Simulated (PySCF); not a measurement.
Species: C6H8NO2 (charge -1).
Structure used (PBE0-D3(BJ)/def2-SVP), in Å, numbered top down from 1:
```xyz
17
C6H8NO2 angstrom
C      1.705    1.292    1.662
C      2.130    0.225    0.662
O      3.336   -0.012    0.527
C      1.110   -0.462   -0.075
C     -0.279   -0.270    0.013
O     -0.905    0.535    0.746
C     -1.140   -1.172   -0.887
C     -2.242   -0.453   -1.629
N     -2.828    0.618   -1.291
H      1.153    0.836    2.499
H      0.998    2.006    1.216
H      2.612    1.792    2.035
H      1.490   -1.214   -0.773
H     -1.632   -1.916   -0.229
H     -0.528   -1.751   -1.596
H     -2.573   -0.953   -2.565
H     -2.376    0.922   -0.407
```

Theory: PySCF, PBE0-D3(BJ)/def2-SVP geometry optimisation, gas phase.

Masses are those of the commonest isotopes; rigid-rotor values at the optimised geometry. The values belong to one conformer with, in the numbering `[H]/[N:9]=[CH:8]\[CH2:7]/[C:5](=[CH:4]/[C:2]([CH3:1])=[O:3])[O-:6]`, C1–C2–C4–C5 0°, C4–C5–C7–C8 -135°, C5–C7–C8–N9 -26°.

(1) What are A, B and C (cm⁻¹)?

(2) What kind of rotor is it?

(3) What does the inertial defect say?

(4) Give the other two planar moments, Paa and Pbb, and the rms extents of the mass along the axes.

(5) List the rotational levels J(Ka,Kc) to J = 5 (MHz).

(6) Which lines would a microwave search look for?

## Answers

(1) Ia = 122.65, Ib = 615.23, Ic = 698.93 u·Å²; 505379 MHz·u·Å²/I gives 4120, 821.4 and 723.1 MHz, that is A = 0.13744, B = 0.02740, C = 0.02412 cm⁻¹.

(2) A near-prolate asymmetric top; Ray's κ = -0.942.

(3) Not planar: Δ = Ic − Ia − Ib = -38.96 u·Å². For a rigid frame Δ = −2 Σ m c², so Σ m c² = 19.48 u·Å² lies off the ab plane: 4.40 from hydrogen and 15.08 from heavier atoms. The atom farthest from that plane is 1.56 Å away.

(4) Paa = Σ m a² = (Ib + Ic − Ia)/2 = 595.75 and Pbb = Σ m b² = (Ia + Ic − Ib)/2 = 103.18 u·Å². With the mass M = 126.06 u, the rms extents √(P/M) along a, b and c are 2.17, 0.90, 0.39 Å.

(5) Above 0(0,0):
J = 1: 1(0,1) 1545, 1(1,1) 4843, 1(1,0) 4942
J = 2: 2(0,2) 4631, 2(1,2) 7834, 2(1,1) 8129, 2(2,1) 18026, 2(2,0) 18028
J = 3: 3(0,3) 9256, 3(1,3) 12319, 3(1,2) 12909, 3(2,2) 22660, 3(2,1) 22671, 3(3,1) 39402, 3(3,0) 39402
J = 4: 4(0,4) 15413, 4(1,4) 18296, 4(1,3) 19279, 4(2,3) 28836, 4(2,2) 28869, 4(3,2) 45584, 4(3,1) 45584, 4(4,1) 69017, 4(4,0) 69017
J = 5: 5(0,5) 23092, 5(1,5) 25764, 5(1,4) 27238, 5(2,4) 36554, 5(2,3) 36629, 5(3,3) 53314, 5(3,2) 53315, 5(4,2) 76745, 5(4,1) 76745, 5(5,1) 106873, 5(5,0) 106873
Those of J = 1 are B + C, A + C and A + B.

(6) The dipole components (about the centre of mass, as the species is charged) are |μa| = 2.39 D, |μb| = 1.01 D, |μc| = 1.20 D. The squared components, which scale the intensities, stand as 1.00 : 0.18 : 0.25 (a : b : c). Some lines, for components of 0.1 D or more:

```csv
type,branch,"J(Ka,Kc)",MHz,lower level (cm⁻¹)
a,Q,"5(1,4) ← 5(1,5)",1475,0.859
a,R,"2(1,2) ← 1(1,1)",2991,0.162
b,R,"4(0,4) ← 3(1,3)",3094,0.411
b,Q,"1(1,0) ← 1(0,1)",3397,0.052
a,R,"3(1,2) ← 2(1,1)",4780,0.271
a,R,"4(2,3) ← 3(2,2)",6176,0.756
c,R,"2(1,1) ← 1(0,1)",6585,0.052
a,R,"5(1,5) ← 4(1,4)",7468,0.610
b,R,"3(1,3) ← 2(0,2)",7687,0.154
c,Q,"4(2,3) ← 4(1,3)",9557,0.643
b,Q,"4(2,3) ← 4(1,4)",10540,0.610
c,R,"5(1,4) ← 4(0,4)",11825,0.514
b,R,"2(2,0) ← 1(1,1)",13185,0.162
b,R,"4(2,3) ← 3(1,2)",15927,0.431
b,R,"5(2,3) ← 4(1,4)",18333,0.610
c,R,"5(3,3) ← 4(2,3)",24478,0.962
```

No frequency check. The geometry's basis has no diffuse functions, a weakness for an anion. These are rigid-rotor constants of the computed structure; measured ground-state constants (B0) also hold zero-point vibration. A rigid rotor knows nothing of internal rotation, which can split or shift real lines. Quadrupole hyperfine structure (14N) is left out.

The PBE0-D3(BJ)/def2-SVP geometry optimisation behind this (17 atoms in its input) took 8.7 min of wall time on one thread of Intel Xeon Platinum 8259CL, with a peak memory of 0.68 GiB. The host was shared with other jobs.
